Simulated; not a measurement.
Reactions of H₁₀N₂Si₃ (`N[Si](N)([SiH3])[SiH3]`).

Gas-phase electronic energies from the program, PBE0-D4/def2-TZVP geometries. CBS: MP2 limit from def2 TZ/QZ plus the TZ coupled-cluster correction, frozen cores. This one scheme is used for every species, atoms too. Double bonds are as drawn, so ΔE can hold a change between cis and trans. DFT in def2-TZVPP. No spin–orbit coupling; open shells (•) take unrestricted orbitals. Spin–orbit coupling would lower the free atoms: a little for Si. def2 core potentials past Kr. For Sb outer-core shells are correlated without core-valence functions, so the limit isn't a true one: a few kJ/mol of doubt a bond, and 10 to 20 or more in all where bonds break to atoms. One conformer a species, not always the lowest.

```csv
reaction,PBE-D4 (kcal/mol),CCSD(T)/CBS(def2) (kcal/mol)
`N[Si](N)([SiH3])[SiH3]` + `BN[SiH3]` → `BN([SiH3])[SiH3]` + `N[SiH](N)[SiH3]`,-4.7,-10.5
`N[Si](N)([SiH3])[SiH3]` + `[CH3][AlH][Cl]` → `[CH3][Al]([SiH3])[Cl]` + `N[SiH](N)[SiH3]`,-2.2,-2.8
`N[Si](N)([SiH3])[SiH3]` + `C=CCCCl` → `N[Si](N)([SiH3])Cl` + `C=CCC[SiH3]`,-37.1,-41.5
`N[Si](N)([SiH3])[SiH3]` + `C=C[Si](O)(O)C=C` → `C=C[Si](N)([SiH3])[SiH3]` + `C=C[Si](N)(O)O`,-3.4,-3.8
`N[Si](N)([SiH3])[SiH3]` + `NBO` → `NBO[SiH3]` + `N[SiH](N)[SiH3]`,-15.2,-22.0
`N[Si](N)([SiH3])[SiH3]` + `[NH2][SbH2]` → `[SiH3][NH][SbH2]` + `N[SiH](N)[SiH3]`,-8.7,-14.7
`N[Si](N)([SiH3])[SiH3]` + `O/C=C/[SiH2]O` → `O/C=C/[SiH2][SiH3]` + `N[Si](N)(O)[SiH3]`,-5.8,-6.3
`N[Si](N)([SiH3])[SiH3]` + `C=C(C)C(=O)O` → `N[Si](O)([SiH3])[SiH3]` + `C=C(C)C(N)=O`,-9.9,-10.1
`N[Si](N)([SiH3])[SiH3]` → 10 H• + 2 N• + 3 Si•,1137.6,1137.6
`N[Si](N)([SiH3])[SiH3]` → `N[SiH](N)[SiH3]` + `[SiH2]`,59.9,55.5
```

Largest T1 diagnostic: 0.014, for `C=C(C)C(=O)O`.

Wall-clock times of runs on species here (3 to 17 atoms): PBE0-D4/def2-TZVPP single point (23 runs), 0.25 to 5.5 s each on 2 to 4 threads, plus one NVIDIA H100 GPU for 6 of the runs; PBE0-D4/def2-TZVP vibrational analysis (14 runs), 0.9 s to 3.6 min each on 2 to 4 threads. They ran on various AMD EPYC, Arm Neoverse and Intel Xeon processors (where recorded). Some hosts and some GPUs were shared with other jobs. The program was a development build.
